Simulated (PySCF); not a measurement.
PySCF job for B(H)2(Cl)(HNMe2) (C2H9BClN), SMILES BCl.CNC (of its parts, which are bonded in the computed structure), neutral, multiplicity 1, B3LYP/def2-TZVP. Geometry optimised at B3LYP-D3(BJ)/def2-SVP. The structure was generated by enumeration; whether it is a known compound was not checked.

```python
import numpy as np
from pyscf import gto, scf, dft, lo
from pyscf.data import radii
from pyscf.prop.polarizability import rks as pol

mol = gto.M(
    atom='''
    B    -0.47547421   -1.09352416    0.00000001
    H    -0.53272959   -1.74432981   -1.02544858
    H    -0.53272959   -1.74432981    1.02544859
    Cl   -1.70461200    0.32126689   -0.00000000
    C     1.29687943    0.36217937    1.22907619
    N     1.01896270   -0.41731782    0.00000000
    C     1.29687943    0.36217937   -1.22907618
    H     2.31682132    0.77455204    1.20748473
    H     0.55878964    1.17133187    1.28987980
    H     1.16943095   -0.29389634    2.09877001
    H     1.63585842   -1.23415952    0.00000000
    H     2.31682132    0.77455204   -1.20748475
    H     0.55878964    1.17133187   -1.28987981
    H     1.16943096   -0.29389635   -2.09877001
    ''',
    basis='def2-TZVP',
    charge=0,
    spin=0,
    symmetry=True,
    max_memory=1600,
    verbose=4,
)
mf = dft.RKS(mol, xc='b3lyp').density_fit(auxbasis='def2-universal-jkfit')
mf.grids.level = 3
mf.conv_tol = 1e-10
mf.max_cycle = 100
mf.kernel()
mf.analyze()

# [left out here: the lines that compute and print the populations, bond orders and multipoles]
```

Log of the run:

```
PySCF version 2.14.0

[INPUT] verbose = 4
[INPUT] num. atoms = 14
[INPUT] num. electrons = 50
[INPUT] charge = 0
[INPUT] spin (= nelec alpha-beta = 2S) = 0
[INPUT] symmetry True subgroup None
[INPUT] Mole.unit = angstrom
[INPUT] Symbol           X                Y                Z      unit          X                Y                Z       unit  Magmom
[INPUT]  1 B     -0.475474210000  -1.093524160000   0.000000010000 AA   -0.898516036194  -2.066461172995   0.000000018897 Bohr   0.0
[INPUT]  2 H     -0.532729590000  -1.744329810000  -1.025448580000 AA   -1.006713023552  -3.296305611815  -1.937816971024 Bohr   0.0
[INPUT]  3 H     -0.532729590000  -1.744329810000   1.025448590000 AA   -1.006713023552  -3.296305611815   1.937816989921 Bohr   0.0
[INPUT]  4 Cl    -1.704612000000   0.321266890000   0.000000000000 AA   -3.221249828647   0.607106434991   0.000000000000 Bohr   0.0
[INPUT]  5 C      1.296879430000   0.362179370000   1.229076190000 AA    2.450746939282   0.684419817268   2.322617385324 Bohr   0.0
[INPUT]  6 N      1.018962700000  -0.417317820000   0.000000000000 AA    1.925560434147  -0.788616386701   0.000000000000 Bohr   0.0
[INPUT]  7 C      1.296879430000   0.362179370000  -1.229076180000 AA    2.450746939282   0.684419817268  -2.322617366427 Bohr   0.0
[INPUT]  8 H      2.316821320000   0.774552040000   1.207484730000 AA    4.378157774353   1.463691224823   2.281815439294 Bohr   0.0
[INPUT]  9 H      0.558789640000   1.171331870000   1.289879800000 AA    1.055959380844   2.213496435275   2.437519555609 Bohr   0.0
[INPUT] 10 H      1.169430950000  -0.293896340000   2.098770010000 AA    2.209904217090  -0.555383591612   3.966100517351 Bohr   0.0
[INPUT] 11 H      1.635858420000  -1.234159520000   0.000000000000 AA    3.091324392364  -2.332223486825   0.000000000000 Bohr   0.0
[INPUT] 12 H      2.316821320000   0.774552040000  -1.207484750000 AA    4.378157774353   1.463691224823  -2.281815477089 Bohr   0.0
[...]
MO #195 (A' #114), energy= 4.38233572138445 occ= 0
MO #196 (A' #115), energy= 4.6368699358119 occ= 0
MO #197 (A' #116), energy= 4.80143600549521 occ= 0
MO #198 (A" #82), energy= 4.90447311437401 occ= 0
MO #199 (A' #117), energy= 5.09075793856819 occ= 0
MO #200 (A" #83), energy= 5.09286950003564 occ= 0
MO #201 (A" #84), energy= 5.14498534457895 occ= 0
MO #202 (A' #118), energy= 5.14768486264741 occ= 0
MO #203 (A" #85), energy= 5.21146585300292 occ= 0
MO #204 (A' #119), energy= 5.36236103657442 occ= 0
MO #205 (A" #86), energy= 5.45535203849638 occ= 0
MO #206 (A' #120), energy= 5.52050674863592 occ= 0
MO #207 (A' #121), energy= 5.75873191693359 occ= 0
MO #208 (A" #87), energy= 10.8287316861879 occ= 0
MO #209 (A' #122), energy= 10.8408311395242 occ= 0
MO #210 (A' #123), energy= 11.3259678888348 occ= 0
MO #211 (A' #124), energy= 14.6530130073161 occ= 0
MO #212 (A' #125), energy= 22.2786836009576 occ= 0
MO #213 (A" #88), energy= 22.2958715535371 occ= 0
MO #214 (A' #126), energy= 25.13407904965 occ= 0
MO #215 (A' #127), energy= 32.2152076951919 occ= 0
 ** Mulliken pop on meta-lowdin orthogonal AOs  **
 ** Mulliken pop  **
pop of  0 B 1s            1.99968
pop of  0 B 2s            0.85669
pop of  0 B 3s            0.00410
pop of  0 B 4s            0.00026
pop of  0 B 5s            0.00025
pop of  0 B 2px           0.54048
pop of  0 B 2py           0.73567
pop of  0 B 2pz           1.01842
pop of  0 B 3px           0.00692
pop of  0 B 3py           0.00600
pop of  0 B 3pz           0.00384
pop of  0 B 4px           0.00034
pop of  0 B 4py           0.00026
pop of  0 B 4pz           0.00031
pop of  0 B 3dxy          0.00231
pop of  0 B 3dyz          0.00181
pop of  0 B 3dz^2         0.00279
pop of  0 B 3dxz          0.00108
pop of  0 B 3dx2-y2       0.00228
pop of  0 B 4dxy          0.00045
pop of  0 B 4dyz          0.00043
pop of  0 B 4dz^2         0.00018
pop of  0 B 4dxz          0.00032
pop of  0 B 4dx2-y2       0.00024
pop of  0 B 4f-3          0.00049
pop of  0 B 4f-2          0.00009
pop of  0 B 4f-1          0.00099
pop of  0 B 4f+0          0.00004
pop of  0 B 4f+1          0.00007
pop of  0 B 4f+2          0.00011
pop of  0 B 4f+3          0.00032
pop of  1 H 1s            1.02255
pop of  1 H 2s            0.00201
pop of  1 H 3s            0.00092
pop of  1 H 2px           0.00013
pop of  1 H 2py           0.00035
pop of  1 H 2pz           0.00061
pop of  2 H 1s            1.02255
pop of  2 H 2s            0.00201
pop of  2 H 3s            0.00092
pop of  2 H 2px           0.00013
pop of  2 H 2py           0.00035
pop of  2 H 2pz           0.00061
pop of  3 Cl 1s           1.99999
pop of  3 Cl 2s           1.99969
pop of  3 Cl 3s           1.84765
pop of  3 Cl 4s           0.00250
pop of  3 Cl 5s           0.00018
pop of  3 Cl 2px          1.99991
pop of  3 Cl 2py          1.99991
pop of  3 Cl 2pz          1.99992
pop of  3 Cl 3px          1.75395
pop of  3 Cl 3py          1.68395
pop of  3 Cl 3pz          1.96406
pop of  3 Cl 4px          0.00128
pop of  3 Cl 4py          0.00232
pop of  3 Cl 4pz          0.00338
pop of  3 Cl 5px          0.00014
pop of  3 Cl 5py          0.00007
pop of  3 Cl 5pz          0.00009
pop of  3 Cl 6px          0.00011
pop of  3 Cl 6py          0.00013
pop of  3 Cl 6pz          0.00027
pop of  3 Cl 3dxy         0.00571
pop of  3 Cl 3dyz         0.00075
pop of  3 Cl 3dz^2        0.00216
pop of  3 Cl 3dxz         0.00090
pop of  3 Cl 3dx2-y2      0.00155
pop of  3 Cl 4dxy         0.00006
pop of  3 Cl 4dyz         0.00010
pop of  3 Cl 4dz^2        0.00003
pop of  3 Cl 4dxz         0.00013
pop of  3 Cl 4dx2-y2      0.00011
pop of  3 Cl 4f-3         0.00016
pop of  3 Cl 4f-2         0.00005
pop of  3 Cl 4f-1         0.00013
pop of  3 Cl 4f+0         0.00005
pop of  3 Cl 4f+1         0.00011
pop of  3 Cl 4f+2         0.00000
pop of  3 Cl 4f+3         0.00023
pop of  4 C 1s            1.99989
pop of  4 C 2s            1.03745
pop of  4 C 3s            0.00216
pop of  4 C 4s            0.00083
pop of  4 C 5s            0.00005
pop of  4 C 2px           1.13553
pop of  4 C 2py           1.08572
pop of  4 C 2pz           0.94866
pop of  4 C 3px           0.00266
pop of  4 C 3py           0.00279
pop of  4 C 3pz           0.00383
pop of  4 C 4px           0.00039
pop of  4 C 4py           0.00027
pop of  4 C 4pz           0.00036
pop of  4 C 3dxy          0.00142
pop of  4 C 3dyz          0.00199
pop of  4 C 3dz^2         0.00127
pop of  4 C 3dxz          0.00056
pop of  4 C 3dx2-y2       0.00121
pop of  4 C 4dxy          0.00026
pop of  4 C 4dyz          0.00021
pop of  4 C 4dz^2         0.00027
pop of  4 C 4dxz          0.00008
pop of  4 C 4dx2-y2       0.00018
pop of  4 C 4f-3          0.00052
pop of  4 C 4f-2          0.00002
pop of  4 C 4f-1          0.00106
pop of  4 C 4f+0          0.00002
pop of  4 C 4f+1          0.00010
pop of  4 C 4f+2          0.00005
pop of  4 C 4f+3          0.00038
pop of  5 N 1s            1.99992
pop of  5 N 2s            1.25477
pop of  5 N 3s            0.00124
pop of  5 N 4s            0.00098
pop of  5 N 5s            0.00005
pop of  5 N 2px           1.39502
pop of  5 N 2py           1.22985
pop of  5 N 2pz           1.16824
pop of  5 N 3px           0.00089
pop of  5 N 3py           0.00143
pop of  5 N 3pz           0.00111
pop of  5 N 4px           0.00035
pop of  5 N 4py           0.00044
pop of  5 N 4pz           0.00004
pop of  5 N 3dxy          0.00165
pop of  5 N 3dyz          0.00112
pop of  5 N 3dz^2         0.00096
pop of  5 N 3dxz          0.00066
pop of  5 N 3dx2-y2       0.00031
pop of  5 N 4dxy          0.00010
pop of  5 N 4dyz          0.00007
pop of  5 N 4dz^2         0.00012
pop of  5 N 4dxz          0.00007
pop of  5 N 4dx2-y2       0.00005
pop of  5 N 4f-3          0.00015
pop of  5 N 4f-2          0.00001
pop of  5 N 4f-1          0.00068
pop of  5 N 4f+0          0.00001
pop of  5 N 4f+1          0.00005
pop of  5 N 4f+2          0.00002
pop of  5 N 4f+3          0.00031
pop of  6 C 1s            1.99989
pop of  6 C 2s            1.03745
pop of  6 C 3s            0.00216
pop of  6 C 4s            0.00083
pop of  6 C 5s            0.00005
pop of  6 C 2px           1.13553
pop of  6 C 2py           1.08572
pop of  6 C 2pz           0.94866
pop of  6 C 3px           0.00266
pop of  6 C 3py           0.00279
pop of  6 C 3pz           0.00383
pop of  6 C 4px           0.00039
pop of  6 C 4py           0.00027
pop of  6 C 4pz           0.00036
pop of  6 C 3dxy          0.00142
pop of  6 C 3dyz          0.00199
pop of  6 C 3dz^2         0.00127
pop of  6 C 3dxz          0.00056
pop of  6 C 3dx2-y2       0.00121
pop of  6 C 4dxy          0.00026
pop of  6 C 4dyz          0.00021
pop of  6 C 4dz^2         0.00027
pop of  6 C 4dxz          0.00008
pop of  6 C 4dx2-y2       0.00018
pop of  6 C 4f-3          0.00052
pop of  6 C 4f-2          0.00002
pop of  6 C 4f-1          0.00106
pop of  6 C 4f+0          0.00002
pop of  6 C 4f+1          0.00010
pop of  6 C 4f+2          0.00005
pop of  6 C 4f+3          0.00038
pop of  7 H 1s            0.88130
pop of  7 H 2s            0.00405
pop of  7 H 3s            0.00257
pop of  7 H 2px           0.00065
pop of  7 H 2py           0.00021
pop of  7 H 2pz           0.00008
pop of  8 H 1s            0.84734
pop of  8 H 2s            0.00511
pop of  8 H 3s            0.00322
pop of  8 H 2px           0.00048
pop of  8 H 2py           0.00043
pop of  8 H 2pz           0.00006
pop of  9 H 1s            0.85684
pop of  9 H 2s            0.00443
pop of  9 H 3s            0.00293
pop of  9 H 2px           0.00006
pop of  9 H 2py           0.00023
pop of  9 H 2pz           0.00058
pop of  10 H 1s           0.73495
pop of  10 H 2s           0.00496
pop of  10 H 3s           0.00441
pop of  10 H 2px          0.00044
pop of  10 H 2py          0.00076
pop of  10 H 2pz          0.00017
pop of  11 H 1s           0.88130
pop of  11 H 2s           0.00405
pop of  11 H 3s           0.00257
pop of  11 H 2px          0.00065
pop of  11 H 2py          0.00021
pop of  11 H 2pz          0.00008
pop of  12 H 1s           0.84734
pop of  12 H 2s           0.00511
pop of  12 H 3s           0.00322
pop of  12 H 2px          0.00048
pop of  12 H 2py          0.00043
pop of  12 H 2pz          0.00006
pop of  13 H 1s           0.85684
pop of  13 H 2s           0.00443
pop of  13 H 3s           0.00293
pop of  13 H 2px          0.00006
pop of  13 H 2py          0.00023
pop of  13 H 2pz          0.00058
 [note: PySCF takes these on meta-Lowdin orbitals]
 ** Mulliken atomic charges  **
charge of    0B =     -0.18720
charge of    1H =     -0.02658
charge of    2H =     -0.02658
charge of    3Cl =     -0.27173
charge of    4C =     -0.23019
charge of    5N =     -0.06068
charge of    6C =     -0.23019
charge of    7H =      0.11114
charge of    8H =      0.14336
charge of    9H =      0.13492
charge of   10H =      0.25430
charge of   11H =      0.11114
charge of   12H =      0.14336
charge of   13H =      0.13492
Dipole moment(X, Y, Z, Debye):  5.99419,  0.76523, -0.00000
Mulliken charges [ 0.0112 -0.0628 -0.0628 -0.3234 -0.2624 -0.1102 -0.2624  0.1222  0.1554
  0.1466  0.2244  0.1222  0.1554  0.1466] spin [0. 0. 0. 0. 0. 0. 0. 0. 0. 0. 0. 0. 0. 0.]
lowdin charges [-1.0115  0.0396  0.0396  0.3027 -0.2672  0.1858 -0.2672  0.1149  0.1307
  0.1317  0.2238  0.1149  0.1307  0.1317] spin [0. 0. 0. 0. 0. 0. 0. 0. 0. 0. 0. 0. 0. 0.]
meta_lowdin charges [-0.1872 -0.0266 -0.0266 -0.2717 -0.2302 -0.0607 -0.2302  0.1111  0.1434
  0.1349  0.2543  0.1111  0.1434  0.1349] spin [0. 0. 0. 0. 0. 0. 0. 0. 0. 0. 0. 0. 0. 0.]
IAO charges [-0.1637 -0.0287 -0.0287 -0.2639 -0.3049 -0.1506 -0.3049  0.1405  0.1731
  0.1651  0.288   0.1405  0.1731  0.1651] spin [0. 0. 0. 0. 0. 0. 0. 0. 0. 0. 0. 0. 0. 0.]
bond order B1-H2: Mayer 0.978, Wiberg (Lowdin) 0.911
bond order B1-H3: Mayer 0.978, Wiberg (Lowdin) 0.911
bond order B1-Cl4: Mayer 1.015, Wiberg (Lowdin) 1.798
bond order B1-C5: Mayer 0.005, Wiberg (Lowdin) 0.159
bond order B1-N6: Mayer 0.704, Wiberg (Lowdin) 0.998
bond order C5-N6: Mayer 0.925, Wiberg (Lowdin) 1.205
bond order B1-C7: Mayer 0.005, Wiberg (Lowdin) 0.159
bond order C5-C7: Mayer -0.006, Wiberg (Lowdin) 0.152
bond order N6-C7: Mayer 0.925, Wiberg (Lowdin) 1.205
bond order C5-H8: Mayer 0.963, Wiberg (Lowdin) 0.919
bond order C5-H9: Mayer 0.959, Wiberg (Lowdin) 0.905
bond order C5-H10: Mayer 0.961, Wiberg (Lowdin) 0.908
bond order N6-H11: Mayer 0.905, Wiberg (Lowdin) 0.794
bond order C7-H12: Mayer 0.963, Wiberg (Lowdin) 0.919
bond order C7-H13: Mayer 0.959, Wiberg (Lowdin) 0.905
bond order C7-H14: Mayer 0.961, Wiberg (Lowdin) 0.908
dipole / D [ 5.9942  0.7652 -0.    ] traceless quadrupole (Buckingham) / D A [[ 0.2149 -2.365  -0.    ]
 [-2.365  -2.516   0.    ]
 [-0.      0.      2.3011]]
ESP charges [-0.0022 -0.1039 -0.1039 -0.2811 -0.4057  0.1119 -0.4057  0.1389  0.1721
  0.1589  0.2508  0.1389  0.1721  0.1589]
Isotropic polarizability 62.4982428035
Polarizability anisotropy 6.8783486343
```

The run converged.
